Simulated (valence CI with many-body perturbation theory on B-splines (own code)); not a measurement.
# E1 transitions of Fm⁶⁹⁺

Method: valence CI with perturbative core correlation (CI+MBPT): three valence electrons over a frozen Dirac-Fock core [Ar] 3d10, radial functions for each j: 11 s, 11 p, 10 d, 8 f, 5 g, 2 h, with the one-electron correlation potential Σ1, the two-electron term Σ2, the three-electron term Σ3, Breit, model QED; selected CI, second order for the rest, scaled by the run's own slope (own B-spline code, finite nucleus).

No measured spectrum was set against this ion. As an estimate, large intervals hold to a few tenths of a per cent, small ones and those within an open d or f shell to about a per cent.

Lines 201 to 250 of 568 in falling wavelength, among levels below 17665 × 10³ cm⁻¹, chosen from the strongest by gf and those to the six lowest levels. Wavelengths and rates use the calculated energies. Electric multipoles are in the length gauge, E1 and E2 with the static RPA response of the core. Weak lines are less certain than strong ones. Lines between different terms over intervals too small for the method are left out, as are lines whose strength nearly cancels. The highest levels of a list are the least certain.

Levels are named by their leading jj configuration (3d3/2^4 stands for four electrons in 3d with j = 3/2), which in mixed levels can hold well under half, so a name can repeat and another be missing. Letters in brackets count levels of one name in rising energy.

| λ vac (Å) | Upper | Lower | A (s⁻¹) | S (a.u.) with core polarisation | S without |
| --- | --- | --- | --- | --- | --- |
| 34.98 | (4s 4d5/2 4f7/2) J=9/2 [b] | (4s 4p3/2 4f7/2) J=7/2 [b] | 2.85e+11 | 6.02e-02 | 6.29e-02 |
| 34.95 | (4s 4d5/2^2) J=1/2 | (4s 4p3/2 4d5/2) J=1/2 | 7.72e+11 | 3.25e-02 | 3.39e-02 |
| 34.95 | (4s 4d5/2^2) J=5/2 | (4s 4p3/2 4d5/2) J=3/2 [a] | 3.39e+11 | 4.29e-02 | 4.47e-02 |
| 34.94 | (4s 4d5/2 4f5/2) J=3/2 [a] | (4s 4p3/2 4f5/2) J=1/2 | 4.12e+11 | 3.47e-02 | 3.62e-02 |
| 34.88 | (4s 4d5/2 4f7/2) J=11/2 [a] | (4s 4p3/2 4f7/2) J=9/2 [a] | 2.62e+11 | 6.58e-02 | 6.86e-02 |
| 34.86 | (4s^2 4d5/2) J=5/2 | (4s^2 4p3/2) J=3/2 | 1.28e+12 | 1.61e-01 | 1.68e-01 |
| 34.84 | (4p1/2 4p3/2 4f5/2) J=5/2 [b] | (4p1/2 4p3/2 4d3/2) J=3/2 [b] | 1.22e+12 | 1.53e-01 | 1.59e-01 |
| 34.84 | (4s 4d5/2^2) J=7/2 | (4s 4p3/2 4d5/2) J=7/2 [b] | 5.47e+11 | 9.13e-02 | 9.53e-02 |
| 34.82 | (4p1/2 4p3/2 4f5/2) J=3/2 [b] | (4p1/2 4p3/2 4d3/2) J=1/2 [b] | 8.05e+11 | 6.71e-02 | 6.99e-02 |
| 34.80 | (4s 4d3/2 4d5/2) J=3/2 [a] | (4s 4p3/2 4d3/2) J=1/2 [a] | 4.30e+11 | 3.58e-02 | 3.73e-02 |
| 34.79 | (4s 4d5/2 4f5/2) J=5/2 [b] | (4s 4d3/2 4d5/2) J=3/2 [b] | 3.43e+11 | 4.28e-02 | 4.46e-02 |
| 34.77 | (4s 4d3/2 4d5/2) J=3/2 [a] | (4s 4p3/2 4d3/2) J=3/2 [a] | 5.67e+11 | 4.71e-02 | 4.91e-02 |
| 34.75 | (4s 4d5/2^2) J=5/2 | (4s 4p3/2 4d5/2) J=7/2 [a] | 1.99e+11 | 2.47e-02 | 2.57e-02 |
| 34.74 | (4s 4d5/2 4f5/2) J=3/2 [a] | (4s 4p3/2 4f5/2) J=5/2 [a] | 3.68e+11 | 3.05e-02 | 3.18e-02 |
| 34.73 | (4s 4d5/2 4f5/2) J=7/2 [b] | (4s 4d3/2 4d5/2) J=5/2 [b] | 3.32e+11 | 5.49e-02 | 5.72e-02 |
| 34.73 | (4s 4d5/2 4f7/2) J=3/2 [a] | (4s 4p3/2 4f7/2) J=5/2 [a] | 3.01e+11 | 2.49e-02 | 2.59e-02 |
| 34.71 | (4p1/2 4p3/2 4d5/2) J=5/2 [b] | (4p1/2 4p3/2^2) J=5/2 | 2.48e+11 | 3.08e-02 | 3.21e-02 |
| 34.70 | (4p1/2 4p3/2 4f5/2) J=1/2 | (4p1/2 4p3/2 4d3/2) J=1/2 [b] | 6.35e+11 | 2.62e-02 | 2.73e-02 |
| 34.68 | (4s 4p1/2 4d5/2) J=5/2 [a] | (4s 4p1/2 4p3/2) J=3/2 [a] | 1.18e+12 | 1.46e-01 | 1.52e-01 |
| 34.67 | (4p1/2 4p3/2 4d5/2) J=7/2 [b] | (4p1/2 4p3/2^2) J=5/2 | 1.79e+12 | 2.95e-01 | 3.07e-01 |
| 34.64 | (4s 4p1/2 4f5/2) J=3/2 | (4s 4p1/2 4d3/2) J=1/2 | 6.61e+11 | 5.43e-02 | 5.65e-02 |
| 34.63 | (4s 4d5/2 4f7/2) J=7/2 [a] | (4s 4p3/2 4f7/2) J=7/2 [a] | 3.39e+11 | 5.56e-02 | 5.80e-02 |
| 34.63 | (4p1/2 4d5/2^2) J=5/2 | (4p1/2 4p3/2 4d5/2) J=5/2 [a] | 1.14e+12 | 1.40e-01 | 1.45e-01 |
| 34.61 | (4s 4d5/2 4f5/2) J=1/2 [a] | (4s 4p3/2 4f5/2) J=1/2 | 1.03e+12 | 4.20e-02 | 4.38e-02 |
| 34.61 | (4s 4p3/2 4d5/2) J=3/2 [b] | (4s 4p3/2^2) J=1/2 | 1.07e+12 | 8.78e-02 | 9.15e-02 |
| 34.59 | (4s 4p3/2 4d5/2) J=5/2 [b] | (4s 4p3/2^2) J=3/2 | 2.16e+12 | 2.65e-01 | 2.76e-01 |
| 34.59 | (4s^2 4f5/2) J=5/2 | (4s^2 4d3/2) J=3/2 | 7.15e+11 | 8.76e-02 | 9.12e-02 |
| 34.58 | (4s 4p3/2 4f5/2) J=3/2 [b] | (4s 4p3/2 4d3/2) J=1/2 [b] | 7.97e+11 | 6.50e-02 | 6.78e-02 |
| 34.55 | (4s 4d3/2 4f5/2) J=3/2 [a] | (4s 4d3/2^2) J=3/2 | 4.86e+11 | 3.96e-02 | 4.12e-02 |
| 34.54 | (4p1/2 4p3/2 4d5/2) J=5/2 [b] | (4p1/2 4p3/2^2) J=3/2 | 1.99e+12 | 2.42e-01 | 2.53e-01 |
| 34.53 | (4s 4d5/2 4f5/2) J=3/2 [b] | (4s 4d3/2 4d5/2) J=3/2 [b] | 7.44e+11 | 6.05e-02 | 6.30e-02 |
| 34.53 | (4s 4p3/2 4f7/2) J=7/2 [a] | (4s 4p3/2 4d3/2) J=5/2 [b] | 2.32e+11 | 3.77e-02 | 3.92e-02 |
| 34.51 | (4s 4p3/2 4d5/2) J=7/2 [a] | (4s 4p3/2^2) J=5/2 | 1.19e+12 | 1.92e-01 | 2.01e-01 |
| 34.50 | (4p1/2 4d5/2^2) J=3/2 | (4p1/2 4p3/2 4d5/2) J=3/2 [a] | 1.11e+12 | 9.01e-02 | 9.39e-02 |
| 34.43 | (4s 4p3/2 4f5/2) J=5/2 [b] | (4s 4p3/2 4d3/2) J=3/2 [b] | 1.06e+12 | 1.28e-01 | 1.33e-01 |
| 34.40 | (4s 4d3/2 4f5/2) J=3/2 [b] | (4s 4d3/2^2) J=1/2 | 7.10e+11 | 5.70e-02 | 5.94e-02 |
| 34.38 | (4s 4d3/2 4f5/2) J=5/2 [b] | (4s 4d3/2^2) J=5/2 | 4.27e+11 | 5.13e-02 | 5.35e-02 |
| 34.38 | (4s 4d5/2 4f7/2) J=7/2 [b] | (4s 4p3/2 4f5/2) J=7/2 [b] | 1.60e+11 | 2.57e-02 | 2.68e-02 |
| 34.35 | (4s 4d5/2 4f5/2) J=7/2 [b] | (4s 4p3/2 4f5/2) J=7/2 [a] | 3.70e+11 | 5.92e-02 | 6.17e-02 |
| 34.33 | (4s 4d5/2 4f5/2) J=1/2 [a] | (4s 4p3/2 4f5/2) J=3/2 [a] | 8.70e+11 | 3.48e-02 | 3.62e-02 |
| 34.32 | (4s 4d5/2 4f5/2) J=5/2 [b] | (4s 4d3/2 4d5/2) J=5/2 [b] | 5.99e+11 | 7.17e-02 | 7.47e-02 |
| 34.31 | (4s 4d3/2 4f5/2) J=5/2 [a] | (4s 4d3/2^2) J=3/2 | 4.03e+11 | 4.82e-02 | 5.02e-02 |
| 34.31 | (4s 4d3/2 4d5/2) J=7/2 [b] | (4s 4p3/2 4d3/2) J=5/2 [a] | 2.38e+11 | 3.79e-02 | 3.95e-02 |
| 34.30 | (4s 4d5/2 4f7/2) J=5/2 [a] | (4s 4p3/2 4f7/2) J=7/2 [a] | 3.15e+11 | 3.77e-02 | 3.93e-02 |
| 34.26 | (4s 4d5/2 4f7/2) J=9/2 [a] | (4s 4p3/2 4f5/2) J=9/2 | 2.06e+11 | 4.08e-02 | 4.26e-02 |
| 34.25 | (4p1/2 4d5/2^2) J=9/2 | (4p1/2 4p3/2 4d5/2) J=9/2 | 4.46e+11 | 8.85e-02 | 9.22e-02 |
| 34.22 | (4s 4d3/2 4f5/2) J=1/2 | (4s 4d3/2^2) J=1/2 | 1.02e+12 | 4.02e-02 | 4.19e-02 |
| 34.17 | (4s 4d5/2 4f7/2) J=11/2 [b] | (4s 4p3/2 4f7/2) J=9/2 [a] | 2.41e+11 | 5.71e-02 | 5.96e-02 |
| 34.16 | (4s 4d5/2 4f5/2) J=9/2 [a] | (4s 4d3/2 4d5/2) J=9/2 | 4.88e+11 | 9.61e-02 | 1.00e-01 |
| 34.14 | (4s 4d5/2 4f7/2) J=1/2 | (4s 4p3/2 4f7/2) J=3/2 | 1.20e+12 | 4.73e-02 | 4.93e-02 |

Timing: the calculation behind this took 2.3 min on one thread of Intel Xeon Platinum 8259CL (Skylake/Cascade Lake). The host was shared with other jobs, which can slow a run.
